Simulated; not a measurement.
Relaxation of CH3AlOSi (7 atoms, charge 0, multiplicity 1), to a largest force component of 0.02 eV/Å in at most 40 steps.

These are results of RKS PBE0-D4/cc-pVDZ, not measurements.

```xyz
7
Properties=species:S:1:pos:R:3
O -1.355 -1.958 0.507
Si -0.108 -1.122 -0.040
C 1.348 -0.379 -0.596
Al 0.824 1.466 -0.190
H -1.877 -2.697 0.207
H -0.079 1.904 1.019
H 1.247 2.786 -0.907
```

Task: Where does it end, and by what steps?

Result: It converged. After 20 steps the energy has fallen by 0.513 eV; C3 moved furthest, 1.26 Å.

```tsv
step	energy less start (eV)	largest force component (eV/Å)	accepted
0	0.0000	2.279	yes
1	-0.1745	1.904	yes
2	-0.1376	3.015	no
3	-0.2696	1.039	yes
4	-0.3393	0.482	yes
5	-0.3798	0.218	yes
6	-0.4086	0.577	yes
7	-0.4070	0.590	no
8	-0.4275	0.271	yes
9	-0.4398	0.160	yes
10	-0.4532	0.161	yes
11	-0.4541	0.514	yes
12	-0.4545	0.554	yes
13	-0.4963	0.159	yes
14	-0.5035	0.152	yes
15	-0.4980	0.754	no
16	-0.5093	0.099	yes
17	-0.5096	0.256	yes
18	-0.5118	0.145	yes
19	-0.5122	0.096	yes
20	-0.5127	0.009	yes
```

```xyz
7
Properties=species:S:1:pos:R:3
O -1.339 -2.635 0.432
Si -0.706 -1.096 0.546
C 0.169 0.004 -0.377
Al 0.828 1.782 -0.106
H -1.181 -3.070 -0.419
H 0.612 2.583 1.256
H 1.617 2.433 -1.333
```

Whether the end is a true minimum wasn't checked by a vibrational analysis.

Run time: 70 s on 1 thread of Intel(R) Xeon(R) Platinum 8259CL CPU @ 2.50GHz (Skylake/Cascade Lake), with other jobs on the host, peak memory 0.15 GiB.
